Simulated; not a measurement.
All-electron atom: U3+ in [Rn] 5f3.

Calculated with a radial shooting solver on a logarithmic mesh with Libxc functionals: Dirac Kohn-Sham, PBE, spin-unpolarised, spherical densities, finite nucleus; open shells fill j = l - 1/2 first; Fermi nuclear charge, rms radius 5.8571 fm.

Energy parts (eV):
part                       energy
total                  -763648.29
kinetic                 933745.36
electron-nucleus      -1967340.80
Hartree                 282949.06
exchange-correlation    -13001.92

Orbitals (lengths in bohr, moments of r in powers of bohr; <r^-3> diverges for s and p1/2; r(90%) holds 90 % of the orbital's charge):
[
 {"orbital": "1s1/2", "occ.": "2", "eigenvalue (eV)": "-115667.8", "r(90%)": "0.0253", "<r^-3>": "-", "<r^4>": "1.964e-07"},
 {"orbital": "2s1/2", "occ.": "2", "eigenvalue (eV)": "-21622.30", "r(90%)": "0.0895", "<r^-3>": "-", "<r^4>": "0.00002664"},
 {"orbital": "2p1/2", "occ.": "2", "eigenvalue (eV)": "-20873.16", "r(90%)": "0.0775", "<r^-3>": "-", "<r^4>": "0.00001520"},
 {"orbital": "2p3/2", "occ.": "4", "eigenvalue (eV)": "-17046.47", "r(90%)": "0.0910", "<r^-3>": "35330", "<r^4>": "0.00002871"},
 {"orbital": "3s1/2", "occ.": "2", "eigenvalue (eV)": "-5474.734", "r(90%)": "0.217", "<r^-3>": "-", "<r^4>": "0.0009473"},
 {"orbital": "3p1/2", "occ.": "2", "eigenvalue (eV)": "-5128.984", "r(90%)": "0.209", "<r^-3>": "-", "<r^4>": "0.0008020"},
 {"orbital": "3p3/2", "occ.": "4", "eigenvalue (eV)": "-4247.361", "r(90%)": "0.235", "<r^-3>": "8763", "<r^4>": "0.001275"},
 {"orbital": "3d3/2", "occ.": "4", "eigenvalue (eV)": "-3691.329", "r(90%)": "0.210", "<r^-3>": "1559", "<r^4>": "0.0008071"},
 {"orbital": "3d5/2", "occ.": "6", "eigenvalue (eV)": "-3512.385", "r(90%)": "0.217", "<r^-3>": "1200", "<r^4>": "0.0009216"},
 {"orbital": "4s1/2", "occ.": "2", "eigenvalue (eV)": "-1411.280", "r(90%)": "0.459", "<r^-3>": "-", "<r^4>": "0.01924"},
 {"orbital": "4p1/2", "occ.": "2", "eigenvalue (eV)": "-1254.499", "r(90%)": "0.462", "<r^-3>": "-", "<r^4>": "0.01957"},
 {"orbital": "4p3/2", "occ.": "4", "eigenvalue (eV)": "-1024.681", "r(90%)": "0.513", "<r^-3>": "2310", "<r^4>": "0.02983"},
 {"orbital": "4d3/2", "occ.": "4", "eigenvalue (eV)": "-772.7126", "r(90%)": "0.521", "<r^-3>": "385.5", "<r^4>": "0.03136"},
 {"orbital": "4d5/2", "occ.": "6", "eigenvalue (eV)": "-730.4262", "r(90%)": "0.536", "<r^-3>": "288.7", "<r^4>": "0.03524"},
 {"orbital": "4f5/2", "occ.": "6", "eigenvalue (eV)": "-399.3773", "r(90%)": "0.546", "<r^-3>": "71.15", "<r^4>": "0.03776"},
 {"orbital": "4f7/2", "occ.": "8", "eigenvalue (eV)": "-388.3630", "r(90%)": "0.554", "<r^-3>": "66.59", "<r^4>": "0.03997"},
 {"orbital": "5s1/2", "occ.": "2", "eigenvalue (eV)": "-330.4912", "r(90%)": "0.943", "<r^-3>": "-", "<r^4>": "0.3497"},
 {"orbital": "5p1/2", "occ.": "2", "eigenvalue (eV)": "-269.5237", "r(90%)": "0.990", "<r^-3>": "-", "<r^4>": "0.4206"},
 {"orbital": "5p3/2", "occ.": "4", "eigenvalue (eV)": "-215.2457", "r(90%)": "1.10", "<r^-3>": "543.5", "<r^4>": "0.6474"},
 {"orbital": "5d3/2", "occ.": "4", "eigenvalue (eV)": "-125.5690", "r(90%)": "1.26", "<r^-3>": "74.68", "<r^4>": "1.111"},
 {"orbital": "5d5/2", "occ.": "6", "eigenvalue (eV)": "-117.5229", "r(90%)": "1.31", "<r^-3>": "55.14", "<r^4>": "1.265"},
 {"orbital": "5f5/2", "occ.": "3", "eigenvalue (eV)": "-25.8457", "r(90%)": "2.25", "<r^-3>": "5.954", "<r^4>": "11.51"},
 {"orbital": "5f7/2", "occ.": "0", "eigenvalue (eV)": "-24.9759", "r(90%)": "2.31", "<r^-3>": "5.430", "<r^4>": "12.77"},
 {"orbital": "6s1/2", "occ.": "2", "eigenvalue (eV)": "-69.8968", "r(90%)": "2.08", "<r^-3>": "-", "<r^4>": "8.280"},
 {"orbital": "6p1/2", "occ.": "2", "eigenvalue (eV)": "-52.1698", "r(90%)": "2.34", "<r^-3>": "-", "<r^4>": "13.03"},
 {"orbital": "6p3/2", "occ.": "4", "eigenvalue (eV)": "-43.0489", "r(90%)": "2.65", "<r^-3>": "88.69", "<r^4>": "21.27"}
]

The highest occupied level is 5f5/2 at -25.846 eV. For comparison, the ionisation energy in NIST's Atomic Spectra Database is 37 eV (measured). In exact Kohn-Sham theory the highest level is minus the ionisation energy, but local and semilocal functionals leave it too shallow, through self-interaction and a potential that decays too fast; potentials with the right tail come closer. The density falls to 0.001 e/bohr^3 at r = 3.61 bohr.

Beside tabulated values, note that spin-unpolarised runs miss the spin-polarisation part of the exchange energy of open shells.

Timing: the calculation behind this took 0.16 s of wall time on one thread (processor not recorded).
